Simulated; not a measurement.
`CO[SiH](Cl)Cl` → `[CH2]` (triplet) + `O[SiH](Cl)Cl`  (formal loss of a carbene)

Program: an electronic-structure code. Geometries: PBE0-D4/def2-TZVP. ΔE: electronic, gas phase. CBS: MP2 limit from def2 TZ/QZ plus the TZ coupled-cluster correction, frozen cores. This one scheme is used for every species. Functionals use def2-TZVPP. Triplets are unrestricted, without spin–orbit coupling. One conformer a species, not always the lowest.

```
    level  ΔE (kcal/mol)
r2SCAN-D4           86.7
  ωB97M-V           92.8
   B2PLYP           90.2
  r2SCAN0           84.9
```

(1) What does CCSD(T)/CBS give? (Best estimate.)

Largest T1 diagnostic among the species: 0.011.

## Answers

(1) Computed: +91.7 kcal/mol. The listed levels differ from it by -5.0, 1.1, -1.5, -6.8 kcal/mol.

From BLYP to BHLYP (50 % exact exchange), in def2-TZVPP and without D4, ΔE moves by −1.6 kcal/mol. Leaving LDA and LC-ωPBE aside and taking each functional with its dispersion term where it has one, the values, not all of them listed here, spread over 10.0 kcal/mol, from r2SCAN0-D4 to ωB97X-V. LDA lies +16.9 kcal/mol from PBE without D4.

CCSD(T)/CBS has its own doubt, a few kJ/mol and more with outer-core shells, so smaller differences from it don't rank the levels.

Wall-clock times of runs on species here (3 to 9 atoms): LC-wPBE/def2-TZVPP single point (2 runs), 0.55 to 5 s each on 2 threads; CCSD(T)/def2-TZVPP single point (3 runs), 1 s to 2.1 min each on 2 to 4 threads, plus one NVIDIA H100 GPU for one of the runs. They ran on AMD EPYC 7R13 or Arm Neoverse V1 (where recorded). Some hosts and some GPUs were shared, and the program was a development build.
